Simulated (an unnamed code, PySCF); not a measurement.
Gas-phase reaction 2 R1 → P1, each structure at its B3LYP-D3(BJ)/def2-TZVP stationary point, reached from a drawn start (curvature not checked).
R1, CH4 (SMILES C) (charge 0, multiplicity 1):
```json
[
 {"atom": "C", "x (Å)": "0.0000", "y (Å)": "0.0000", "z (Å)": "0.0000"},
 {"atom": "H", "x (Å)": "0.6289", "y (Å)": "0.6289", "z (Å)": "0.6289"},
 {"atom": "H", "x (Å)": "-0.6289", "y (Å)": "-0.6289", "z (Å)": "0.6289"},
 {"atom": "H", "x (Å)": "0.6289", "y (Å)": "-0.6289", "z (Å)": "-0.6289"},
 {"atom": "H", "x (Å)": "-0.6289", "y (Å)": "0.6289", "z (Å)": "-0.6289"}
]
```
P1, C2H8 (SMILES C.C) (charge 0, multiplicity 1, Z-matrix in Å and degrees):
```
C
H 1 1.0890
H 1 1.0890 2 109.39
H 1 1.0890 2 109.39 3 119.80
H 1 1.0892 2 109.55 4 120.10
H 3 3.1088 1 99.52 2 43.19
C 6 1.0890 3 99.52 1 67.53
H 7 1.0890 6 109.39 3 43.19
H 7 1.0890 8 109.39 6 119.80
H 7 1.0892 8 109.55 9 120.10
```

P less R. No zero-point or thermal terms. One arrangement of each flexible species, with no search for the lowest. No counterpoise correction.

Cores are frozen in the correlated methods. CBS: X⁻³ extrapolation of the correlation energy, Hartree–Fock from the larger set.

Codes used: unnamed code (Gaussian basis) for Hartree–Fock, density functionals and correlated methods; PySCF for the D3/D4 terms. Each number belongs to the level named beside it.

The comparison value is -0.53 kcal/mol (MP2/CBS(aug-cc-pVTZ, aug-cc-pVQZ) + ΔCCSD(T)/aug-cc-pVTZ). It is a level with limits of its own, not the exact answer.

Order these levels by how close they come to the comparison value for the reaction energy, closest first: B2PLYP/def2-TZVPPD, HF/aug-cc-pVDZ, r2SCAN-D3(BJ)/def2-TZVPPD, BLYP/def2-TZVPPD. Give each level's value less the comparison value.

r2SCAN-D3(BJ)/def2-TZVPPD (-0.03 kcal/mol), B2PLYP/def2-TZVPPD (0.54 kcal/mol), HF/aug-cc-pVDZ (0.76 kcal/mol), BLYP/def2-TZVPPD (1.22 kcal/mol)

The unnamed code is a program for electronic structure.
